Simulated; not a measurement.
Species: Lr3+. Configuration: [Rn] 5f14 (the NIST ground configuration).

Method: Dirac Kohn-Sham, PBE, spin-unpolarised, spherical densities, finite nucleus; Fermi nuclear charge, rms radius 5.95 fm (estimated from 0.836 A^(1/3) + 0.57 fm); computed with a radial shooting solver on a logarithmic mesh with Libxc functionals.

Energy parts (hartree):
part                        energy
total                  -37724.9731
kinetic                 49648.3479
electron-nucleus      -100514.9972
Hartree                 13735.4470
exchange-correlation     -593.7709

Orbitals (lengths in bohr, moments of r in powers of bohr; r(max) is where P^2 peaks):
| orbital | occ. | eigenvalue (hartree) | r(max) |
|---|---|---|---|
| 1s1/2 | 2 | -5632.825 | 0.006496 |
| 2s1/2 | 2 | -1101.152 | 0.04045 |
| 2p1/2 | 2 | -1068.170 | 0.02771 |
| 2p3/2 | 4 | -817.1684 | 0.03820 |
| 3s1/2 | 2 | -288.2361 | 0.1151 |
| 3p1/2 | 2 | -272.6381 | 0.1056 |
| 3p3/2 | 4 | -213.1260 | 0.1261 |
| 3d3/2 | 4 | -188.6336 | 0.09607 |
| 3d5/2 | 6 | -177.4792 | 0.1013 |
| 4s1/2 | 2 | -78.71021 | 0.2550 |
| 4p1/2 | 2 | -71.33539 | 0.2498 |
| 4p3/2 | 4 | -54.96758 | 0.2882 |
| 4d3/2 | 4 | -43.37148 | 0.2746 |
| 4d5/2 | 6 | -40.51941 | 0.2850 |
| 4f5/2 | 6 | -25.24029 | 0.2364 |
| 4f7/2 | 8 | -24.43421 | 0.2409 |
| 5s1/2 | 2 | -19.11306 | 0.5157 |
| 5p1/2 | 2 | -15.99833 | 0.5244 |
| 5p3/2 | 4 | -11.65297 | 0.5998 |
| 5d3/2 | 4 | -7.10319 | 0.6308 |
| 5d5/2 | 6 | -6.46734 | 0.6540 |
| 5f5/2 | 6 | -1.42150 | 0.7559 |
| 5f7/2 | 8 | -1.32342 | 0.7723 |
| 6s1/2 | 2 | -3.52367 | 1.074 |
| 6p1/2 | 2 | -2.57024 | 1.156 |
| 6p3/2 | 4 | -1.88194 | 1.375 |

The highest occupied level is 5f7/2 at -36.012 eV. Summed over all electrons, <r^2> = 46.55 bohr^2, which gives a Langevin (diamagnetic) susceptibility term of -36.9 x 10^-6 cm^3/mol.

Run time: the run behind this took 0.21 s on one thread (processor not recorded).
